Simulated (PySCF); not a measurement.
Identify the unknown among the candidates.

All candidates are C6H6F2.

- Dipole: 3.18 D [CAM-B3LYP/def2-SVPD]
- Rotational structure: rotational constants A, B, C: 3.506, 2.054, 1.790 GHz [GFN2-xTB]
- Polarisability: 63.7 au [CAM-B3LYP/def2-SVPD]
- Couplings: largest of the computed one-bond spin–spin couplings (means over like bonds): 19F–13C -300.4, 19F–13C -296.3, 13C–1H +184.1, 13C–1H +179.8, 13C–1H +179.0, 13C–1H +175.0, 13C–1H +173.0, 13C–1H +163.9 Hz [B3LYP/pcJ-1, spin–dipole term left out for some pairs]
- Triplet: lowest triplet excitation (Tamm–Dancoff): 4.12 eV [TDA CAM-B3LYP/def2-SVPD]
- UV, first state: lowest singlet excitation: 6.30 eV (197 nm, f = 0.098) [TDDFT CAM-B3LYP/def2-SVPD]

Electronic properties: PySCF, gas phase, density fitting. Levels stand in brackets. Geometry: GFN2-xTB; no solvent, vibrations or thermal averaging.

Question: Which candidate is it?
A. `C=C/C=C(/F)C(=C)F`
B. `FC1(F)C=C[C@@H]2C[C@@H]21`
C. `FC1=C(F)CCC=C1`

Answer: B. It is `FC1(F)C=C[C@@H]2C[C@@H]21`. Numbering: `[F:1][C:2]1([F:3])[CH:4]=[CH:5][C@@H:6]2[CH2:7][C@H:8]12`. Its formula, C6H6F2, gives 3 degrees of unsaturation: 2 rings and 1 π bond in the structure found. The couplings run between: -300.4 Hz, fluorine of a CF2 group [F1] and CF2 carbon [C2]; -296.3 Hz, fluorine of a CF2 group [F3] and CF2 carbon [C2]; +184.1 Hz, sp3 carbon at a ring junction [C8] and its hydrogen; +179.8 Hz, sp3 carbon at a ring junction [C6] and its hydrogen; +179.0 Hz, alkene CH carbon [C4] and its hydrogen; +175.0 Hz, three-membered-ring carbon [C7] and its hydrogen; +173.0 Hz, alkene CH carbon [C5] and its hydrogen; +163.9 Hz, three-membered-ring carbon [C7] and its hydrogen. The optimised geometry has point group C1 and is an asymmetric top.

The others, at the same levels:
- `FC1=C(F)CCC=C1` fails: its computed lowest singlet excitation is 4.87 eV (255 nm, f = 0.121) (against 6.30 eV), lowest triplet excitation (Tamm–Dancoff) is 2.91 eV (against 4.12 eV) and static isotropic polarisability is 68.4 au (against 63.7 au).
- `C=C/C=C(/F)C(=C)F` fails: its computed lowest singlet excitation is 4.90 eV (253 nm, f = 0.966) (against 6.30 eV), lowest triplet excitation (Tamm–Dancoff) is 2.56 eV (against 4.12 eV) and static isotropic polarisability is 88.7 au (against 63.7 au).

Each candidate is one conformer, not necessarily the lowest. The conformers computed, where there is a choice (atom-mapped SMILES and torsion angles):
- `[CH2:1]=[CH:2]/[CH:3]=[C:4](/[F:5])[C:6](=[CH2:7])[F:8]`: C1–C2–C3–C4 180°, C3–C4–C6–C7 180°

The conformers of `FC1(F)C=C[C@@H]2C[C@@H]21` aren't listed.

One-bond C–F couplings are unscaled; at this level they come out some 30 % too large in size.

Wall times with 14 atoms in the input: TDDFT CAM-B3LYP/def2-SVPD (3 runs), 38 to 82 s each; B3LYP/pcJ-1 indirect spin-spin coupling, 2.1 min. They ran on one thread of Arm Neoverse N1 (where recorded). Each time covers all that its run computed. Some hosts were shared with other jobs, which can slow a run.
